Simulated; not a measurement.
Gas-phase electronic energies from the program, PBE0-D4/def2-TZVP geometries. CCSD(T)/CBS adds triple-zeta CCSD(T) − MP2 to the extrapolated MP2 energy (def2 sets, frozen cores). This one scheme is used for every species. Functionals use def2-TZVPP. B3LYP here is the variant with VWN-RPA as its local correlation; programs differ in this. One conformer a species, not always the lowest. Close contacts that the SMILES don't draw, and that count in the energies: S···B 2.15 Å in `CBCS`.

Consider the hydrogenolysis of a B–C bond: `CBCS` + H₂ → `BC` + CH₃SH.

```tsv
level	ΔE (kJ/mol)
BLYP-D4	10.8
B3LYP-D4	3.3
B3LYP	-10.2
r2SCAN0	9.6
RPA@PBE/def2-TZVPP	6.5
MP2/def2-SVP	15.3
SCS-MP2/def2-TZVPP	4.4
MP2/def2-QZVPP	19.3
```

Problem. What does CCSD(T)/CBS give? (Estimate.)

Solution. The program gave: +9.3 kJ/mol. The listed levels differ from it by 1.5, -6.0, -19.5, 0.3, -2.8, 6.0, -4.9, 10.0 kJ/mol.

Largest T1 diagnostic among the species: 0.011.

From PBE to PBE0 (25 % exact exchange), in def2-TZVPP and without D4, ΔE moves by −8.5 kJ/mol. Leaving LDA and LC-ωPBE aside and taking each functional with its dispersion term where it has one, the values, not all of them listed here, spread over 38.4 kJ/mol, from BHLYP-D4 to revPBE-D4. LDA lies +22.2 kJ/mol from PBE without D4. The D4 term adds +13.5 kJ/mol with B3LYP and +7.2 kJ/mol with PBE0; it sums over pairs of atoms, weighted by their polarisabilities, and B3LYP, whose exchange is more repulsive, gets the larger term.

CCSD(T)/CBS has its own doubt, a few kJ/mol and more with outer-core shells, so smaller differences from it don't rank the levels.

Wall times of runs on species here (2 to 11 atoms): CCSD(T)/def2-SVP single point (4 runs), 0.1 to 6.5 s each on 2 to 4 threads; PBE-D4/def2-TZVPP single point (4 runs), 0.1 to 5.5 s each on 2 to 4 threads; CCSD(T)/def2-TZVPP single point (4 runs), 0.1 s to 9.5 min each on 2 to 4 threads; MP2/def2-QZVPP single point, 42 s on 2 threads. They ran on Arm Neoverse V1 or Intel Xeon 6975P-C (where recorded). Some hosts were shared, so the times are rough. The program was a development build.
